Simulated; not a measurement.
Reaction (redistribution): `[BH2][Zn][F]` + `BCCCl` → `BCCB` + `[F][Zn][Cl]`

Isolated molecules relaxed with PBE0-D4/def2-TZVP; ΔE leaves out vibrations. CCSD(T)/CBS adds triple-zeta CCSD(T) − MP2 to the extrapolated MP2 energy (def2 sets, frozen cores). Functionals use def2-TZVPP. B3LYP here is the variant with VWN-RPA as its local correlation; programs differ in this. HSE06 is defined as in plane-wave codes. Scalar relativity is left out up to krypton. One conformer a species, not always the lowest.

| level | ΔE (kJ/mol) | difference from CCSD(T)/CBS |
| --- | --- | --- |
| BLYP-D4 | -164.2 | 34.9 |
| B3LYP-D4 | -173.4 | 25.7 |
| r2SCAN0-D4 | -205.3 | -6.2 |
| B2PLYP | -183.6 | 15.5 |
| BLYP | -161.1 | 38.0 |
| r2SCAN | -199.4 | -0.3 |
| PBE0 | -198.8 | 0.3 |
| r2SCANh | -201.8 | -2.7 |
| HSE06 | -199.7 | -0.6 |
| LC-ωPBE | -198.7 | 0.4 |
| RPA@PBE/def2-TZVPP | -173.3 | 25.8 |
| HF/def2-SVP | -163.9 | 35.2 |
| CCSD(T)/def2-SVP | -187.7 | 11.4 |
| MP2/def2-TZVPP | -205.5 | -6.4 |
| SCS-MP2/def2-TZVPP | -188.6 | 10.5 |
| CCSD/def2-TZVPP | -186.3 | 12.8 |
| CCSD(T)/CBS | -199.1 | 0 |

Largest T1 diagnostic among the species: 0.016.

From r2SCAN to r2SCAN0 (25 % exact exchange), in def2-TZVPP and without D4, ΔE moves by −5.7 kJ/mol. At CCSD(T), def2-SVP lies +11.4 kJ/mol from the extrapolated value and def2-TZVPP +7.7 kJ/mol. In def2-TZVPP, CCSD(T) changes the Hartree–Fock value by −26.2 kJ/mol (the triples alone add −5.2 kJ/mol) and MP2 by −40.2 kJ/mol.

Wall-clock times of runs on species here (3 to 12 atoms): BLYP-D4/def2-TZVPP single point (4 runs), 0.75 to 3.3 s each on 2 to 4 threads; CCSD(T)/def2-TZVPP single point (2 runs), 71 s to 7.6 min each on 2 threads. They ran on Arm Neoverse V1 or Arm Neoverse V2. The hosts were shared, so the times are rough. The program was a development build.
